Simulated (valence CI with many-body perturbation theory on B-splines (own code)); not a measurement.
The numbers below are computed, except where a source is named.
## Th⁵⁷⁺: magnetic and hyperfine properties of the levels

Level of theory: configuration interaction combined with many-body perturbation theory (CI+MBPT): five valence electrons over a frozen Dirac-Fock core [Ar] 3d10, a basis of 9 s, 9 p, 8 d, 6 f, 3 g, 1 h functions for each j, with the one-electron correlation potential Σ1, the two-electron term Σ2, the three-electron term Σ3, Breit, model QED; selected CI, second order for the rest (own B-spline code, finite nucleus).

The last digits are not significant, and no measured levels were compared; by estimate large intervals hold to a few tenths of a per cent, small ones and those within an open d or f shell to about a per cent. Among the levels kept, up to 350 cm⁻¹ of a level comes from second order outside the variational space, and about a tenth of that is noise between levels of different J, which matters for small intervals.

A/g_I is the dipole constant over the nuclear g factor μ/I (μ in nuclear magnetons, uniformly magnetised nucleus), B/Q the quadrupole constant per barn. Both hold the static response of the core; the bare values leave it out. Large factors of s and p1/2 electrons are usually good to 5 to 10 %; those of open d and f shells near neutrality can be off by tens of per cent, and small factors of p3/2, d and f electrons come from cancelling terms and can be off by a factor of two or in sign, in half-filled shells by more. B is blank for J = 1/2, where it vanishes, and for nearly pure S terms. Energies count from the lowest level.

Levels are named by their leading jj configuration (3d3/2^4 stands for four electrons in 3d with j = 3/2), which in mixed levels can hold well under half, so a name can repeat and another be missing. Letters in brackets count levels of one name in rising energy.

```csv
Level,E (× 10³ cm⁻¹),g,A/g_I (MHz),A/g_I bare,B/Q (MHz/b),B/Q bare
(4s^2 4p1/2^2 4p3/2) J=3/2,0.00,1.341,124000,120000,259000,253000
(4s^2 4p1/2^2 4d3/2) J=3/2,1714.4,0.784,64400,64800,46500,46100
(4s^2 4p1/2 4p3/2^2) J=3/2,2145.6,1.458,-170000,-167000,16600,16100
(4s^2 4p1/2 4p3/2^2) J=5/2,2202.5,1.191,423000,411000,-724,-681
(4s^2 4p1/2^2 4d5/2) J=5/2,2248.2,1.199,28500,29000,35700,35400
(4s^2 4p1/2 4p3/2^2) J=1/2,2276.4,0.654,1610000,1570000,,
(4s 4p1/2^2 4p3/2^2) J=5/2,3298.6,1.465,996000,968000,47400,46200
(4s 4p1/2^2 4p3/2^2) J=1/2,3462.0,2.045,4420000,4300000,,
(4s 4p1/2^2 4p3/2^2) J=3/2,3477.9,1.177,-711000,-693000,-33400,-32700
(4s^2 4p1/2 4p3/2 4d3/2) J=5/2 [a],3848.6,0.959,316000,308000,-27300,-26200
(4s^2 4p1/2 4p3/2 4d3/2) J=3/2 [a],3857.3,0.898,292000,286000,-157000,-153000
(4s^2 4p1/2 4p3/2 4d3/2) J=1/2 [a],3857.9,0.190,675000,662000,,
(4s^2 4p1/2 4p3/2 4d3/2) J=7/2,3908.4,1.022,310000,303000,292000,285000
(4s^2 4p1/2 4p3/2 4d3/2) J=5/2 [b],4065.9,1.157,-25400,-24500,274000,267000
(4s^2 4p1/2 4p3/2 4d3/2) J=3/2 [b],4087.4,1.193,39600,38200,21900,21000
(4s^2 4p1/2 4p3/2 4d3/2) J=1/2 [b],4096.5,1.693,673000,652000,,
(4s^2 4p1/2^2 4f5/2) J=5/2,4132.5,0.847,7740,9150,3760,2470
(4s^2 4p1/2^2 4f7/2) J=7/2,4293.5,1.138,10600,11500,-2920,-4850
(4s^2 4p1/2 4p3/2 4d5/2) J=7/2 [a],4303.9,1.307,-109000,-106000,287000,280000
(4s^2 4p1/2 4p3/2 4d5/2) J=9/2,4369.2,1.183,234000,228000,290000,283000
(4s^2 4p1/2 4p3/2 4d5/2) J=3/2 [a],4374.5,1.340,-266000,-257000,-103000,-101000
(4s^2 4p1/2 4p3/2 4d5/2) J=5/2 [a],4395.6,1.117,333000,325000,-192000,-187000
(4s^2 4p3/2^3) J=3/2,4432.3,1.313,128000,124000,-276000,-269000
(4s^2 4p1/2 4p3/2 4d5/2) J=5/2 [b],4504.6,1.282,-124000,-120000,9190,9320
(4s^2 4p1/2 4p3/2 4d5/2) J=7/2 [b],4516.9,1.130,276000,269000,-9890,-9150
(4s^2 4p1/2 4p3/2 4d5/2) J=3/2 [b],4544.6,0.934,493000,482000,27900,27300
(4s^2 4p1/2 4p3/2 4d5/2) J=1/2,4560.3,1.212,-536000,-518000,,
(4s 4p1/2^2 4p3/2 4d3/2) J=5/2 [a],4987.7,1.256,756000,735000,82900,80600
(4s 4p1/2^2 4p3/2 4d3/2) J=3/2 [a],4994.6,1.270,428000,416000,172,-279
(4s 4p1/2^2 4p3/2 4d3/2) J=1/2 [a],4997.3,2.356,2430000,2360000,,
(4s 4p1/2^2 4p3/2 4d3/2) J=7/2,5044.9,1.243,722000,703000,280000,273000
(4s 4p1/2^2 4p3/2 4d3/2) J=3/2 [b],5142.7,1.002,330000,322000,-143000,-140000
(4s 4p1/2^2 4p3/2 4d3/2) J=5/2 [b],5207.7,0.922,-302000,-293000,180000,176000
(4s 4p1/2^2 4p3/2 4d3/2) J=1/2 [b],5209.3,0.545,707000,690000,,
(4s 4p1/2^2 4p3/2 4d5/2) J=9/2,5432.3,1.343,563000,548000,291000,284000
(4s 4p1/2 4p3/2^3) J=3/2 [a],5497.8,1.553,838000,815000,-227000,-221000
(4s 4p1/2^2 4p3/2 4d5/2) J=5/2 [a],5532.4,1.375,878000,855000,-148000,-145000
(4s 4p1/2^2 4p3/2 4d5/2) J=7/2 [a],5588.1,1.253,303000,296000,167000,163000
(4s 4p1/2 4p3/2^3) J=5/2,5591.6,1.306,1270000,1240000,-305000,-297000
(4s 4p1/2^2 4p3/2 4d5/2) J=3/2 [a],5596.9,1.126,-497000,-482000,-143000,-140000
```

(1) Take the isotope of mass number 229, with I = 5/2, μ = 0.46 μN and Q = 3.11 b. What is the hyperfine structure of (4s^2 4p1/2^2 4d5/2) J=5/2?

Answers

(1) From the table A = 5250 MHz, B = 111000 MHz. Shifts from the centre of gravity in MHz: F = 0: 31800, F = 1: 10400, F = 2: -22400, F = 3: -46600, F = 4: -32300, F = 5: 60600.

Timing: the calculation behind this needed 4 min on one thread of Arm Neoverse V1. The host was shared with other jobs.
